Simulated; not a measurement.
The numbers below are computed, except where a source is named.
All-electron atom: Cr in [Ar] 3d5 4s1.

Level of theory: Dirac Kohn-Sham, PBE, spin-unpolarised, spherical densities, finite nucleus; open shells fill j = l - 1/2 first; Fermi nuclear charge, rms radius 3.6452 fm (a radial shooting solver on a logarithmic mesh with Libxc functionals).

Energy parts (hartree):
part                       energy
total                 -1050.54610
kinetic                1062.88347
electron-nucleus      -2508.87881
Hartree                 444.08884
exchange-correlation    -48.63960

Orbitals (lengths in bohr, moments of r in powers of bohr; <r^-3> diverges for s and p1/2; r(max) is where P^2 peaks; r(90%) holds 90 % of the orbital's charge):
orbital  occ.  eigenvalue (hartree)  r(90%)  <r^-3>   r(max)       <r^4>  small-component weight
1s1/2       2             -216.0762   0.113       -  0.04160  0.00007591                7.42e-03
2s1/2       2             -24.50794   0.455       -   0.2435     0.01806                1.33e-03
2p1/2       2             -20.80877   0.424       -   0.1961     0.01379                1.31e-03
2p3/2       4             -20.49095   0.428   354.5   0.1985     0.01432                1.29e-03
3s1/2       2              -2.71706    1.35       -   0.7770       1.446                2.79e-04
3p1/2       2              -1.69322    1.49       -   0.7937       2.123                2.43e-04
3p3/2       4              -1.65587    1.50   41.92   0.8006       2.208                2.39e-04
4s1/2       1              -0.14708    5.29       -    2.756       336.5                2.22e-05
3d3/2       4              -0.10778    2.81   2.848   0.8386       41.02                1.25e-04
3d5/2       1              -0.10495    2.83   2.796   0.8414       42.76                1.24e-04
4p1/2       0              -0.03687    8.36       -    3.906        2148                9.37e-06
4p3/2       0              -0.03597    8.44   1.024    3.947        2235                9.18e-06

The highest occupied level is 3d5/2 at -2.856 eV. Summed over all electrons, <r^2> = 39.65 bohr^2, which gives a Langevin (diamagnetic) susceptibility term of -31.4 x 10^-6 cm^3/mol.

Run on one thread of a shared host, so times are rough (Arm Neoverse N1): 0.16 s of CPU time, 0.16 s wall, 16 iterations on 2437 mesh points.
